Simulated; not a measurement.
`CCNC(C)(C)C` + `C=CN[SiH3]` → `C=CN([SiH3])C(C)(C)C` + `CCN`  (substitution at a C–N bond)

Computed with an electronic-structure code on PBE0-D4/def2-TZVP structures; ΔE is electronic, products minus reactants. CCSD(T)/CBS adds triple-zeta CCSD(T) − MP2 to the extrapolated MP2 energy (def2 sets, frozen cores). This one scheme is used for every species. Functionals use def2-TZVPP. B3LYP here is the variant with VWN-RPA as its local correlation; programs differ in this. HSE06 is defined as in plane-wave codes. Each species was taken in one conformer, which may not be the lowest.

`CCNC(C)(C)C`:

```xyz
22

C    -0.043   -1.237   -2.318
C     0.835   -0.288   -1.516
N     0.111    0.692   -0.726
C    -0.096    0.439    0.701
C     1.237    0.584    1.429
C    -1.049    1.520    1.193
C    -0.697   -0.937    1.006
H     0.564   -1.909   -2.931
H    -0.679   -1.845   -1.672
H    -0.693   -0.675   -2.996
H     1.488   -0.863   -0.854
H     1.505    0.236   -2.208
H    -0.775    0.906   -1.165
H     1.957   -0.172    1.108
H     1.667    1.568    1.231
H     1.100    0.469    2.507
H    -2.020    1.439    0.694
H    -0.639    2.510    0.985
H    -1.219    1.430    2.268
H    -0.044   -1.743    0.662
H    -1.669   -1.054    0.520
H    -0.840   -1.069    2.082
```

`C=CN[SiH3]`:

```xyz
11

C    -1.703    0.572    1.208
C    -0.872    0.347    0.191
N     0.453   -0.037    0.278
Si    1.443   -0.540   -1.046
H    -1.395    0.450    2.240
H    -2.717    0.894    1.019
H    -1.224    0.480   -0.829
H     0.794   -0.152    1.221
H     2.850   -0.467   -0.582
H     1.165   -1.927   -1.511
H     1.205    0.378   -2.189
```

`C=CN([SiH3])C(C)(C)C`:

Z-matrix (Å, degrees):
```
Si
N 1 1.740
H 1 1.489 2 113.4
H 1 1.480 2 107.5 3 -120.5
H 1 1.488 2 110.9 3 120.6
C 2 1.483 1 122.9 3 -79.5
C 2 1.390 1 120.2 3 108.6
C 6 1.527 2 110.1 1 -97.8
C 6 1.525 2 109.4 1 22.4
C 6 1.528 2 109.8 1 140.3
C 7 1.333 2 127.4 1 -32.4
H 7 1.088 2 114.5 1 146.5
H 8 1.093 6 110.7 2 -179.3
H 8 1.092 6 110.4 2 60.7
H 8 1.092 6 111.4 2 -59.5
H 9 1.092 6 109.5 2 177.3
H 9 1.092 6 112.2 2 -63.7
H 9 1.093 6 111.0 2 58.3
H 10 1.091 6 112.3 2 64.3
H 10 1.092 6 110.4 2 -56.2
H 10 1.092 6 109.8 2 -175.8
H 11 1.081 7 119.6 2 176.0
H 11 1.083 7 122.9 2 -3.1
```

`CCN`:

Cartesian coordinates in Å:
```
C -0.644 -0.786 -0.344
C -0.195 0.622 0.017
N 1.162 0.741 0.526
H -1.672 -0.795 -0.719
H -0.599 -1.446 0.527
H -0.002 -1.214 -1.120
H -0.871 1.042 0.768
H -0.281 1.272 -0.860
H 1.825 0.389 -0.155
H 1.276 0.175 1.359
```

| level | ΔE (kJ/mol) | difference from CCSD(T)/CBS |
| --- | --- | --- |
| LDA (SPW92) | 9.4 | 0.8 |
| revPBE-D4 | 4.8 | -3.8 |
| BLYP-D4 | 8.3 | -0.3 |
| r2SCAN-D4 | 11.9 | 3.3 |
| PBE0-D4 | 9.9 | 1.3 |
| B3LYP-D4 | 10.3 | 1.7 |
| r2SCANh-D4 | 12.0 | 3.4 |
| r2SCAN0-D4 | 12.2 | 3.6 |
| HSE06-D4 | 10.2 | 1.6 |
| BHLYP-D4 | 11.9 | 3.3 |
| CAM-B3LYP-D4 | 13.5 | 4.9 |
| ωB97X-V | 12.1 | 3.5 |
| ωB97M-V | 10.7 | 2.1 |
| B2PLYP | 15.7 | 7.1 |
| PBE-QIDH | 11.2 | 2.6 |
| PBE | 16.1 | 7.5 |
| revPBE | 19.9 | 11.3 |
| BLYP | 22.7 | 14.1 |
| r2SCAN | 14.0 | 5.4 |
| PBE0 | 16.3 | 7.7 |
| B3LYP | 21.8 | 13.2 |
| r2SCANh | 14.3 | 5.7 |
| HSE06 | 16.4 | 7.8 |
| BHLYP | 22.0 | 13.4 |
| CAM-B3LYP | 20.4 | 11.8 |
| LC-ωPBE | 15.5 | 6.9 |
| RPA@PBE/def2-TZVPP | 7.3 | -1.3 |
| MP2/def2-SVP | 8.5 | -0.1 |
| CCSD/def2-SVP | 12.2 | 3.6 |
| CCSD(T)/def2-SVP | 9.4 | 0.8 |
| HF/def2-TZVPP | 27.5 | 18.9 |
| MP2/def2-TZVPP | 6.0 | -2.6 |
| SCS-MP2/def2-TZVPP | 9.2 | 0.6 |
| CCSD/def2-TZVPP | 11.5 | 2.9 |
| CCSD(T)/def2-TZVPP | 8.2 | -0.4 |
| MP2/def2-QZVPP | 6.2 | -2.4 |
| SCS-MP2/def2-QZVPP | 9.6 | 1.0 |
| HF/CBS(def2) | 27.5 | 18.9 |
| MP2/CBS(def2) | 6.4 | -2.2 |
| CCSD/CBS(def2) | 11.9 | 3.3 |
| CCSD(T)/CBS | 8.6 | 0 |

Largest T1 diagnostic among the species: 0.012.

The D4 term adds −11.5 kJ/mol with B3LYP and −6.5 kJ/mol with PBE0; it sums over pairs of atoms, weighted by their polarisabilities, and B3LYP, whose exchange is more repulsive, gets the larger term. Leaving LDA and LC-ωPBE aside and taking each functional with its dispersion term where it has one, the values spread over 10.9 kJ/mol, from revPBE-D4 to B2PLYP. LDA lies −6.7 kJ/mol from PBE without D4. In def2-TZVPP, CCSD(T) changes the Hartree–Fock value by −19.3 kJ/mol (the triples alone add −3.3 kJ/mol) and MP2 changes it by −21.5 kJ/mol.

CCSD(T)/CBS has its own doubt, a few kJ/mol and more with outer-core shells, so smaller differences from it don't rank the levels.

Wall times of runs on species here (10 to 23 atoms): revPBE-D4/def2-TZVPP single point (4 runs), 0.9 to 4.6 s each on 2 to 4 threads, plus one NVIDIA H100 GPU for 2 of the runs; PBE-D4/def2-TZVPP single point (4 runs), 1.2 to 7.5 s each on 2 to 4 threads, plus one NVIDIA H100 GPU for 2 of the runs; r2SCAN0-D4/def2-TZVPP single point (4 runs), 1.7 to 11 s each on 2 to 4 threads, plus one NVIDIA H100 GPU for 2 of the runs; B97M-V/def2-TZVPP single point (4 runs), 3.3 to 9.6 s each on 2 to 4 threads, plus one NVIDIA H100 GPU for 2 of the runs; MP2/def2-QZVPP single point (3 runs), 8.5 to 17 s each on 2 to 4 threads, plus one NVIDIA H100 GPU for 2 of the runs; PBE0-D4/def2-TZVP vibrational analysis (2 runs), 47 to 86 s each on 2 threads, plus one NVIDIA H100 GPU for one of the runs. The processor was AMD EPYC 7R13 (where recorded). Some hosts and some GPUs were shared, and the program was a development build.
